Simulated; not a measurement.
The numbers below are computed, except where a source is named.
Task: All-electron atom: Md11+ in [Rn] 5f4. Level of theory: Dirac Kohn-Sham, PBE, spin-unpolarised, spherical densities, finite nucleus; open shells fill j = l - 1/2 first; Fermi nuclear charge, rms radius 5.89 fm (estimated from 0.836 A^(1/3) + 0.57 fm) (a radial shooting solver on a logarithmic mesh with Libxc functionals). Some entries of the table are withheld. Estimate them.

orbital  occ.  eigenvalue (hartree)  r(max) (bohr)  <r> (bohr)
1s1/2       2             -5364.564       0.006779     0.01181
2s1/2       2             -1045.779        0.04184     0.04866
2p1/2       2             -1013.658        0.02891     0.03877
2p3/2       4             -787.3856        0.03909     0.05031
3s1/2       2             -277.5571         0.1188      0.1274
3p1/2       2             -262.4724         0.1092      0.1188
3p3/2       4             -209.0753         0.1292      0.1394
3d3/2       4             -185.3403        0.09857      0.1196
3d5/2       6             -175.1651         0.1037      0.1255
4s1/2       2             -80.17028            (1)      0.2744
4p1/2       2                   (2)         0.2582      0.2711
4p3/2       4                   (3)         0.2957      0.3101
4d3/2       4             -47.35885         0.2822      0.3034
4d5/2       6             -44.78222         0.2925      0.3144
4f5/2       6             -30.10674         0.2434      0.2963
4f7/2       8             -29.38476         0.2478      0.3016
5s1/2       2             -24.42642         0.5331      0.5528
5p1/2       2             -21.45670            (4)      0.5671
5p3/2       4             -17.54195            (5)      0.6434
5d3/2       4                   (6)         0.6454      0.6906
5d5/2       6                   (7)         0.6668      0.7139
6s1/2       2              -8.88876          1.053       1.093
6p1/2       2              -7.80206          1.108         (8)
5f5/2       4              -7.41557         0.7437      0.8437
5f7/2       0              -7.29487         0.7553      0.8568
6p3/2       4              -6.80727          1.249         (9)
6d3/2       0              -5.29472          1.410       1.481
6d5/2       0              -5.15239          1.451       1.522
7s1/2       0              -4.46412          1.970        (10)
7p1/2       0              -4.02688          2.100       2.096
7p3/2       0              -3.66905          2.308       2.284

Result: 
(1) 4s1/2 r(max) (bohr): 0.2633
(2) 4p1/2 eigenvalue (hartree): -73.09869
(3) 4p3/2 eigenvalue (hartree): -58.51171
(4) 5p1/2 r(max) (bohr): 0.5426
(5) 5p3/2 r(max) (bohr): 0.6148
(6) 5d3/2 eigenvalue (hartree): -13.13066
(7) 5d5/2 eigenvalue (hartree): -12.52420
(8) 6p1/2 <r> (bohr): 1.158
(9) 6p3/2 <r> (bohr): 1.299
(10) 7s1/2 <r> (bohr): 1.971

The calculation behind this took 0.2 s of wall time on one thread (processor not recorded).
